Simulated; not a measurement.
PBE exchange is replaced step by step with exact exchange (0 % is PBE, 25 % PBE0; no dispersion term), basis def2-SVP. System: [Cu(CO)4]+ (CuC₄O₄⁺). Total charge 1; singlet. Geometry: PBE0-D4/def2-SVP.

Geometry of the singlet:

Cartesian coordinates in Å:
```
Cu 0.003 0.001 0.002
C -1.773 0.922 0.034
O -2.770 1.433 0.048
C 1.440 1.339 -0.373
O 2.244 2.090 -0.583
C -0.003 -1.394 -1.431
O -0.007 -2.176 -2.233
C 0.338 -0.864 1.772
O 0.528 -1.351 2.763
```

```csv
exact exchange (%),HOMO (eV),LUMO (eV),gap (eV)
0,-12.39,-7.53,4.86
10,-13.03,-7.10,5.93
25,-14.04,-6.46,7.57
40,-15.11,-5.83,9.28
```

**Question.** Estimate the row for 15 %.

**Answer.** 
```tsv
exact exchange (%)	HOMO (eV)	LUMO (eV)	gap (eV)
15	-13.36	-6.89	6.47
```

Cost: 5 timed runs behind this (inputs of 9 atoms) took 2.2 to 4.1 s of wall time each (median 3.5 s), on 4 threads of Arm Neoverse N1. The hosts were shared, so the times are rough. The program was a development build.
